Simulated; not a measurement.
Reaction (formal exchange of groups at a B–Si bond): `C[Si](O)(S)BF` + `ClBr` → `FBBr` + `C[Si](O)(S)Cl`

Calculated with an electronic-structure code (gas phase, PBE0-D4/def2-TZVP geometries, no zero-point term in ΔE). CCSD(T)/CBS is the MP2 limit (def2-TZVPP, def2-QZVPP) plus CCSD(T) − MP2 in def2-TZVPP, frozen cores. DFT in def2-TZVPP. B3LYP here is the variant with VWN-RPA as its local correlation; programs differ in this. For Br outer-core shells are correlated without core-valence functions, which leaves a few kJ/mol of doubt a bond. Scalar relativity is left out up to krypton. Each species was taken in one conformer, which may not be the lowest.

```csv
level,ΔE (kcal/mol)
B3LYP-D4,-83.0
ωB97X-V,-85.6
PBE0,-84.7
MP2/def2-TZVPP,-92.8
```

Problem. What does CCSD(T)/CBS give? (Best estimate.)

Solution. The program gave: -86.9 kcal/mol. The listed levels differ from it by 3.9, 1.3, 2.2, -5.9 kcal/mol.

Largest T1 diagnostic among the species: 0.013.

From PBE to PBE0 (25 % exact exchange), in def2-TZVPP and without D4, ΔE moves by −3.9 kcal/mol.

CCSD(T)/CBS has its own doubt, a few kJ/mol and more with outer-core shells, so smaller differences from it don't rank the levels.

Wall-clock times of runs on species here: PBE0-D4/def2-TZVP vibrational analysis (2 runs), 11 to 65 s each. They ran on 2 threads of AMD EPYC 7R13 (where recorded). Some shared hosts; development build.
